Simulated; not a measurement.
Q: The thorium ion Th2+ is in [Rn] 5f(5/2: 1, 7/2: 0) 7s1. Method: Dirac Kohn-Sham, PBE, spin-unpolarised, spherical densities, finite nucleus; Fermi nuclear charge, rms radius of each element as measured or else 0.836 A^(1/3) + 0.57 fm; computed with a radial shooting solver on a logarithmic mesh with Libxc functionals. Sub-shells are occupied by j as written (lower j first in brackets). One electron is removed from 7s1/2, 6p1/2, 6p3/2, 5f5/2 in turn, with full relaxation. Which removal costs least, and what does each cost?

A: 7s1/2 17.946 eV; 5f5/2 21.411 eV; 6p3/2 38.482 eV; 6p1/2 46.570 eV. The 7s1/2 electron leaves first.

Cost: 5 timed runs behind this took 0.17 to 0.2 s of wall time each (median 0.19 s), on one thread (processor not recorded).
